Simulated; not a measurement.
An input meant for the cluster SnTe₂ (charge 0, singlet; atoms displaced at random, 0.08 Å in each coordinate).

```yaml
crystal:
  periodic: [false, false, false]
  atoms:
    - {symbol: Sn, position_ang: [-0.178310, -1.404446, -0.871935]}
    - {symbol: Te, position_ang: [-1.040769, 1.079445, 0.121329]}
    - {symbol: Te, position_ang: [1.505660, 0.105972, 1.034975]}
basis:
  gaussian: {orbitals: def2-TZVPP, nuclear_model: gaussian}
hamiltonian: {xc: {name: HF}}
correlation: {active_space: {window: {electrons: 6, orbitals: 2}}}
scf: {omitted_lower_state_checks: [starts]}
```

```sh
$ dft run in.yaml --threads 4 --pin off --events-out ev --progress --plain --max-ram 3916MiB
```

Shortened log:

```
Functional definition: HF
1442 factors; integrals over basis functions are off by at most 3.7e-4 eV
mean field evaluation 1: about -20337.7631 eV, gradient 1.4e1 eV
mean field evaluation 2: about -20337.9527 eV, gradient 1.4e1 eV
mean field evaluation 4: about -20339.0216 eV, gradient 2.3e0 eV
mean field evaluation 8: about -20339.0614 eV, gradient 3.7e-1 eV
mean field evaluation 16: about -20339.0634 eV, gradient 3.5e-6 eV
mean field -20339.06338768 eV, -747.4467931848 hartree, gradient 3.5e-6 eV, S^2 0.000000; 0 other end points of the search recorded, 0 dependent functions left out
reference -20339.06338768 eV, -747.4467931848 hartree; 35, 35 occupied and 115, 115 virtual orbitals, 1442 factors
Error: 6 electrons in 2 orbitals form no window around the highest filled level of the reference
```

Q: Something in this input is off. What?

A: The active space doesn't fit the electrons. The run stopped with an error.

Timing: the calculation behind this (3 atoms in its input) lasted 1.6 s of wall time on 4 threads of Arm Neoverse V2. The host was shared, so the time is rough. The program was a development build.
